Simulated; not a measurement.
Results of a calculation; reference values are marked as such.
Species: Nb V. Configuration: [Ar] 3d10 4p6 4d1 5s2 (not the ground configuration). Code: a radial shooting solver on a logarithmic mesh with Libxc functionals. Model: scalar-relativistic Kohn-Sham, exchange-only B88, spin-polarised, spherical densities, point nucleus; open shells are filled with parallel spins first (spin-orbit coupling, left out, can overturn this in heavy ions).

X-ray form factor f0, the Fourier transform of the density (f0(0) = 37):

sin(theta)/lambda (1/angstrom),f0 (electrons)
0.05,36.461
0.1,35.018
0.15,33.075
0.2,31.020
0.25,29.075
0.3,27.303
0.4,24.199
0.5,21.544
0.6,19.266
0.8,15.493
1,12.386
1.25,9.432
1.5,7.528
2,5.681

The calculation behind this needed 0.26 s (wall time) on one thread (processor not recorded).
